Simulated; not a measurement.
Reactions of C2H9BClNSi, SMILES `BN(CC)[SiH2]Cl`.

Computed with an electronic-structure code on PBE0-D4/def2-TZVP structures; ΔE is electronic, products minus reactants. CCSD(T)/CBS is the MP2 limit (def2-TZVPP, def2-QZVPP) plus CCSD(T) − MP2 in def2-TZVPP, frozen cores. DFT in def2-TZVPP. For Ge outer-core shells are correlated without core-valence functions, which leaves a few kJ/mol of doubt a bond. Scalar relativity is left out up to krypton. One conformer a species, not always the lowest.

```csv
reaction,PBE-D4 (eV),CCSD(T)/CBS(def2) (eV)
`BN(CC)[SiH2]Cl` + `B[SiH2]O` → `BO[SiH2]B` + `CCN[SiH2]Cl`,-0.02,-0.04
`BN(CC)[SiH2]Cl` + `O[SiH2]S` → `O[SiH2]S[SiH2]Cl` + `BNCC`,-0.33,-0.20
`BN(CC)[SiH2]Cl` + `BO[SiH2]C` → `C[SiH2]O[SiH2]Cl` + `BN(B)CC`,-0.28,-0.36
`BN(CC)[SiH2]Cl` + `C=C([SiH3])S` → `BSC(=C)[SiH3]` + `CCN[SiH2]Cl`,0.23,0.31
`BN(CC)[SiH2]Cl` + `OC(O)O` → `BOC(O)O` + `CCN[SiH2]Cl`,-0.02,0.00
`BN(CC)[SiH2]Cl` + `[SiH3]N[SiH2]Cl` → `[SiH3]N([SiH2]Cl)[SiH2]Cl` + `BNCC`,-0.16,-0.14
`BN(CC)[SiH2]Cl` + `CC(C)(C)S` → `CSC(C)(C)C` + `BN(C)[SiH2]Cl`,0.10,0.14
`BN(CC)[SiH2]Cl` + `F[SiH2]N[SiH2]Cl` → `CN([SiH2]F)[SiH2]Cl` + `BN(C)[SiH2]Cl`,0.45,0.49
`BN(CC)[SiH2]Cl` + `CC(C)S` → `CCSC(C)C` + `BN[SiH2]Cl`,-0.20,-0.20
`BN(CC)[SiH2]Cl` + `[OH][GeH3]` → `B[O][GeH3]` + `CCN[SiH2]Cl`,-0.08,-0.08
```

Largest T1 diagnostic: 0.014, for `BSC(=C)[SiH3]`.

Wall-clock times of runs on species here (6 to 18 atoms): PBE-D4/def2-TZVPP single point (26 runs), 0.4 to 9 s each on 2 to 4 threads, plus one NVIDIA H100 GPU for 5 of the runs; PBE0-D4/def2-TZVP vibrational analysis (18 runs), 11 s to 5.6 min each on 2 to 4 threads. They ran on various AMD EPYC, Arm Neoverse and Intel Xeon processors (where recorded). Some hosts and some GPUs were shared with other jobs. The program was a development build.
